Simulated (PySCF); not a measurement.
**Potential energy of CmMg along the bond**

Set-up: PySCF, spin-free X2C with a Gaussian nucleus, basis sets Cm ANO-RCC-VDZP, Mg ANO-RCC-VDZP. Energies in eV from Cm (5f7 6d1 7s2) + Mg in their ground configurations at the same level. State: nonet, about 7.0 electrons in the 5f shell (Mulliken).

All columns are r²SCAN. A positive dipole means Cm(−)Mg(+).

| R (Å) | E (eV) | μ (D) | Mulliken charge on Cm (basis-dependent) | HOMO (eV) | LUMO (eV) | Mayer bond order | ⟨S²⟩ |
| --- | --- | --- | --- | --- | --- | --- | --- |
| 3.078 | -0.103 | -0.75 | 0.03 | -3.39 | -2.83 | 1.15 | 20.16 |
| 3.221 | -0.201 | -0.76 | 0.04 | -3.31 | -2.82 | 1.05 | 20.16 |
| 3.364 | -0.251 | -0.76 | 0.04 | -3.23 | -2.81 | 0.94 | 20.15 |
| 3.472 | -0.266 | -0.75 | 0.04 | -3.18 | -2.79 | 0.87 | 20.15 |
| 3.579 | -0.267 | -0.73 | 0.04 | -3.13 | -2.78 | 0.79 | 20.15 |
| 3.686 | -0.260 | -0.70 | 0.04 | -3.09 | -2.76 | 0.72 | 20.15 |
| 3.829 | -0.241 | -0.65 | 0.04 | -3.04 | -2.73 | 0.63 | 20.15 |
| 4.008 | -0.210 | -0.58 | 0.03 | -2.99 | -2.70 | 0.52 | 20.14 |
| 4.223 | -0.170 | -0.48 | 0.03 | -2.94 | -2.67 | 0.41 | 20.14 |
| 4.510 | -0.121 | -0.36 | 0.02 | -2.90 | -2.63 | 0.28 | 20.14 |

A fit through these points gives, at Re = 3.541 Å, μ = -0.74 D and dμ/dR = 0.205 D/Å; the reduced mass is 21.86 u.

**Question.** How strong is the fundamental in the double-harmonic approximation, I = 42.26·(dμ/dR)²/μred km/mol?

**Answer.** I = 42.26·(0.205)²/21.86 = 0.0812 km/mol at r²SCAN.

The bond is weak. Basis-set superposition, not corrected here, can be much of De in a small basis, most of all at correlated wavefunction levels. Functionals without a dispersion term scatter widely for such bonds, and LDA overbinds them. Spin–orbit coupling is left out, which matters for elements this heavy, above all for dissociation energies. The state is the lowest single determinant that the PBE0 search found; with open d or f shells the true ground state can be another one.
